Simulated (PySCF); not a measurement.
Job file and geometry (Å, from GFN2-xTB) of an NMR shielding run on SMILES C#C[Si@]([SeH])(C#N)N(C)C, C5H8N2SeSi, PySCF 2.14.0, density-fitted response routines, GIAO PBE0/pcSseg-1 NMR shielding, non-relativistic, gas phase; density fitting, a coarse starting grid and PySCF grid level 2 are the driver's defaults:

```
$ OMP_NUM_THREADS=1 python probes_run.py task.json out

{"job": {"kind": "nmr", "xc": "PBE0", "basis": "pcSseg-1"}, "charge": 0, "multiplicity": 1}
C      3.207833     0.581454     0.461212
C      2.017520     0.675106     0.323924
Si     0.194116     0.881332     0.070501
Se    -0.272210     2.339529    -1.642515
C     -0.430706     1.648776     1.674969
N     -0.837531     2.100501     2.645235
N     -0.513528    -0.629163    -0.298045
C     -0.278047    -1.766927     0.555798
C     -1.613924    -0.821080    -1.207938
H      4.248472     0.486870     0.585806
H      0.620259     3.345059    -1.145850
H     -1.113977    -1.927282     1.244989
H      0.626968    -1.612982     1.137235
H     -0.156042    -2.665016    -0.054291
H     -1.748545     0.062489    -1.832329
H     -2.548058    -1.011557    -0.668596
H     -1.409597    -1.675079    -1.860014
```

Q: Write the output of this run.

A: 
```
coarse grid: 69664 points
cycle   1  E = -2994.7151090147  dE =  6.232e-02  |g| = 8.455e-01  |ddm| = 4.062e+00
cycle   2  E = -2994.6090297336  dE =  1.061e-01  |g| = 9.579e-01  |ddm| = 1.187e+00
cycle   3  E = -2994.7531910965  dE = -1.442e-01  |g| = 4.747e-01  |ddm| = 8.675e-01
cycle   4  E = -2994.7992785501  dE = -4.609e-02  |g| = 9.865e-02  |ddm| = 2.837e-01
cycle   5  E = -2994.8009554058  dE = -1.677e-03  |g| = 4.260e-02  |ddm| = 9.683e-02
cycle   6  E = -2994.8013477800  dE = -3.924e-04  |g| = 1.294e-02  |ddm| = 3.718e-02
cycle   7  E = -2994.8013883234  dE = -4.054e-05  |g| = 4.369e-03  |ddm| = 1.200e-02
cycle   8  E = -2994.8013924275  dE = -4.104e-06  |g| = 9.466e-04  |ddm| = 3.706e-03
final grid: 146000 points
cycle   9  E = -2994.8014472175  dE =  1.135e-07  |g| = 1.292e-03  |ddm| = 2.795e-03
cycle  10  E = -2994.8014466191  dE =  5.984e-07  |g| = 2.083e-03  |ddm| = 2.647e-03
cycle  11  E = -2994.8014475666  dE = -9.475e-07  |g| = 3.917e-04  |ddm| = 1.605e-03
cycle  12  E = -2994.8014476053  dE = -3.862e-08  |g| = 6.960e-05  |ddm| = 3.066e-04
cycle  13  E = -2994.8014476063  dE = -1.058e-09  |g| = 1.399e-05  |ddm| = 6.064e-05
cycle  14  E = -2994.8014476063  dE = -1.774e-11  |g| = 7.075e-06  |ddm| = 1.086e-05
converged SCF energy = -2994.8014476063

GIAO shielding tensors (ppm)
atom      isotropic    diamagn.    paramagn.     s11        s22        s33       span
  0 C       83.346     260.582    -177.236     -0.891      9.890    241.040    241.930
  1 C       98.332     262.304    -163.973      1.135      3.372    290.488    289.352
  2 Si     397.956     879.459    -481.503    333.407    388.056    472.406    138.999
  3 Se    2112.191    3001.693    -889.501   1906.003   1981.722   2448.848    542.845
  4 C       61.981     263.974    -201.993    -54.213    -50.473    290.630    344.842
  5 N      -83.772     337.704    -421.477   -267.959   -258.930    275.572    543.531
  6 N      238.898     328.355     -89.457    218.133    230.637    267.923     49.789
  7 C      148.029     245.387     -97.358    123.851    134.681    185.555     61.704
  8 C      146.876     243.741     -96.865    126.245    130.736    183.648     57.403
  9 H       29.522      33.170      -3.649     24.362     24.592     39.611     15.249
 10 H       30.912      28.770       2.142     21.204     25.337     46.195     24.991
 11 H       29.045      29.534      -0.489     24.347     26.646     36.142     11.795
 12 H       28.500      30.534      -2.034     23.138     28.486     33.875     10.738
 13 H       29.199      29.552      -0.353     24.821     26.248     36.527     11.706
 14 H       29.032      29.702      -0.670     21.672     32.316     33.107     11.435
 15 H       29.096      28.520       0.576     24.815     26.151     36.322     11.506
 16 H       29.140      28.690       0.451     24.837     26.081     36.503     11.667
```

Relativistic effects, spin–orbit coupling among them, are left out; they matter for Se and for the light atoms bonded to it.

Size and cost of the density-fitted run: 224 basis functions, 97 s wall time on 1 thread of an Arm Neoverse N1, shared host; peak memory 0.94 GiB.
